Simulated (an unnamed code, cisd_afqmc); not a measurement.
Species: SnNH$_{2}$Cl, charge 0, singlet. SnNH2Cl (SMILES [Sn]([Cl])[NH2]).
B3LYP-D3(BJ)/def2-TZVP minimum from the unnamed code:
```xyz
5

Sn    -0.3289    -0.4462     0.1807
Cl     0.0690     1.8582    -0.4137
N      1.5780    -0.9990    -0.1982
H      1.9392    -1.9359    -0.0928
H      2.2857    -0.3534    -0.5200
```
Charge 0, spin multiplicity 1.

Total energies in def2-SVP, 18 correlated electrons, 15 frozen orbitals. Radicals and triplets start from unrestricted determinants; spin-orbit coupling is neglected. Cores are frozen in correlated methods (noble-gas shells, and filled d and f shells in the p block). Past Kr the def2 sets carry scalar-relativistic core potentials. The Monte Carlo rows (phaseless AFQMC, CISD trial, step 0.005/hartree) carry one-sigma bars that omit the constraint's bias. Outlying blocks are dropped, and bars are widened where a walk drifts. Over all cases where full CI ran beside it in this data, AFQMC minus full CI had a median of +0.1 mEh and passed +0.4 mEh in a tenth of the cases. Spin-orbit terms, left out, reach several kcal/mol for Br and I, and more for heavier atoms.

```json
[
 {"method": "HF", "program": "unnamed code", "energy (Eh)": "-728.34095", "minus CCSDT(Q) (mEh)": "414.49"},
 {"method": "MP2", "program": "unnamed code", "energy (Eh)": "-728.71271", "minus CCSDT(Q) (mEh)": "42.74"},
 {"method": "CCSD", "program": "unnamed code", "energy (Eh)": "-728.74230", "minus CCSDT(Q) (mEh)": "13.14"},
 {"method": "CCSD(T)", "program": "unnamed code", "energy (Eh)": "-728.75338", "minus CCSDT(Q) (mEh)": "2.07"},
 {"method": "CCSDT(Q)", "program": "unnamed code", "energy (Eh)": "-728.75544", "minus CCSDT(Q) (mEh)": "0.00"},
 {"method": "AFQMC/CISD", "program": "cisd_afqmc", "energy (Eh)": "-728.7564 ± 0.0004", "minus CCSDT(Q) (mEh)": "-1.0 ± 0.4"}
]
```

Rough core times of the unnamed code's runs on a shared machine: CCSD(T) under 20 s, CCSDT(Q) 80 s.
